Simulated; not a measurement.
`CC([SiH3])Cl` and `CC(F)[SiH3]` differ in one element.

PBE0-D4/def2-TZVP geometries, multiplicity 1.

```json
{"property": "LUMO energy (PBE/def2-TZVPP) / eV", "`CC([SiH3])Cl`": "-0.78"}
{"property": "LUMO energy (B3LYP/def2-TZVPP) / eV", "`CC([SiH3])Cl`": "-0.06"}
{"property": "zero-point energy (PBE0-D4/def2-TZVP) / kJ/mol", "`CC([SiH3])Cl`": "213.2"}
{"property": "size of the dipole moment (ωB97M-V/def2-TZVPP) / D", "`CC([SiH3])Cl`": "1.78"}
{"property": "HOMO energy (B3LYP/def2-TZVPP) / eV", "`CC([SiH3])Cl`": "-7.76"}
{"property": "ideal-gas entropy at 298 K and 1 bar (rigid rotor, harmonic PBE0-D4/def2-TZVP) / J/(mol·K)", "`CC([SiH3])Cl`": "327"}
```

(1) What does the change do to each property? (An estimate is asked.)

## Answers

(1) The program gave:
```csv
property,`CC(F)[SiH3]`,shift
LUMO energy (PBE/def2-TZVPP) / eV,-0.27,0.51
LUMO energy (B3LYP/def2-TZVPP) / eV,0.30,0.36
zero-point energy (PBE0-D4/def2-TZVP) / kJ/mol,216.0,2.8
size of the dipole moment (ωB97M-V/def2-TZVPP) / D,1.69,-0.09
HOMO energy (B3LYP/def2-TZVPP) / eV,-8.15,-0.39
"ideal-gas entropy at 298 K and 1 bar (rigid rotor, harmonic PBE0-D4/def2-TZVP) / J/(mol·K)",318,-9
```

With PBE0 the HOMO falls by 0.36 eV and the LUMO rises by 0.37 eV, so the gap widens by about 0.73 eV. PBE moves the HOMO by -0.23 eV and ωB97M-V by -0.40 eV. Dipoles are sizes alone; their direction can turn.

Positive LUMOs are unbound, so they and the gaps depend on the basis.

B3LYP here is the variant with VWN-RPA as its local correlation; programs differ in this.

Wall times of runs on species here (11 atoms): PBE0-D4/def2-TZVPP single point (2 runs), 2.9 to 4.3 s each; B97M-V/def2-TZVPP single point (2 runs), 9 to 15 s each; wB97M-V/def2-TZVPP single point (2 runs), 11 to 18 s each; PBE0-D4/def2-TZVP relaxation (2 runs), 20 to 29 s each; PBE0-D4/def2-TZVP vibrational analysis (2 runs), 2.2 to 3.2 min each. They ran on 2 to 4 threads of Arm Neoverse V1. The hosts were shared, so the times are rough. The program was a development build.
